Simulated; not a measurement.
Calculated with an electronic-structure code (gas phase, PBE0-D4/def2-TZVP geometries, no zero-point term in ΔE). CCSD(T)/CBS is the MP2 limit (def2-TZVPP, def2-QZVPP) plus CCSD(T) − MP2 in def2-TZVPP, frozen cores. This one scheme is used for every species. DFT in def2-TZVPP. B3LYP here is the variant with VWN-RPA as its local correlation; programs differ in this. Each species was taken in one conformer, which may not be the lowest.

Reaction (ligand exchange at the Si–N bond): `N[SiH2]CO` + silanol → `OC[SiH2]O[SiH3]` + NH₃

Is it downhill or uphill in electronic energy at CCSD(T)/CBS, and by how much? (An estimate is asked.)

Computed: Downhill: ΔE = -15.4 kcal/mol.

What do these levels give: B3LYP-D4, B2PLYP, r2SCAN, HF/def2-TZVPP, CCSD(T)/def2-TZVPP, CCSD/CBS(def2)? (An estimate is asked.)

The program gave: B3LYP-D4 -15.7, B2PLYP -14.9, r2SCAN -14.0, HF/def2-TZVPP -18.2, CCSD(T)/def2-TZVPP -15.4, CCSD/CBS(def2) -15.9 kcal/mol.

Largest T1 diagnostic among the species: 0.011.

The D4 term adds −1.5 kcal/mol with B3LYP and −0.9 kcal/mol with PBE0; it sums over pairs of atoms, weighted by their polarisabilities, and B3LYP, whose exchange is more repulsive, gets the larger term. In def2-TZVPP, CCSD(T) changes the Hartree–Fock value by +2.8 kcal/mol (the triples alone add +0.5 kcal/mol) and MP2 changes it by +2.9 kcal/mol.

Wall-clock times of runs on species here (4 to 13 atoms): PBE0-D4/def2-TZVPP single point (4 runs), 0.46 to 4.1 s each; CCSD(T)/def2-TZVPP single point (4 runs), 1.6 s to 7.9 min each. They ran on 2 to 4 threads of AMD EPYC 7R13 or Arm Neoverse V1 (where recorded). Some hosts were shared with other jobs. The program was a development build.
